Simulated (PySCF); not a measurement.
CH₄F₂OSn, SMILES [F][SnH]([O]C)[F].

Coordinates come from a B3LYP-D3(BJ)/def2-SVP optimisation. The structure was generated by enumeration; whether it is a known compound was not checked. The def2 effective core potentials stand for the cores of Sn; spin–orbit coupling is left out. One conformer was computed; it need not be the lowest.

Two levels are set side by side: PBE/def2-TZVP (PySCF) and HF/def2-TZVP (PySCF). Same geometry, gas phase. Differences are taken from unrounded values.

| quantity | HF |
|---|---|
| orbital gap (eV) | 14.50 |
| highest occupied level (eV) | -12.60 |
| lowest empty level (eV) | 1.90 |
| dipole moment (D) | 2.33 |
| mean polarisability (bohr³) | 44.0 |

What does PBE give, and how far is it from HF? (The exact figures need the calculation; the answer reports its results.)


```tsv
quantity	PBE	PBE minus HF
orbital gap (eV)	4.01	-10.49
highest occupied level (eV)	-6.90	5.70
lowest empty level (eV)	-2.88	-4.78
dipole moment (D)	2.05	-0.28
mean polarisability (bohr³)	53.2	9.2
```

Without exact exchange PBE keeps part of each electron's self-repulsion, which lifts occupied levels and narrows the gap. Loosely held outer electrons make PBE densities more polarisable. Differences between two approximate levels are no errors against the true value.

Rough cost on one machine, each run with all the roots and properties that it gave: HF against PBE about 1/3.
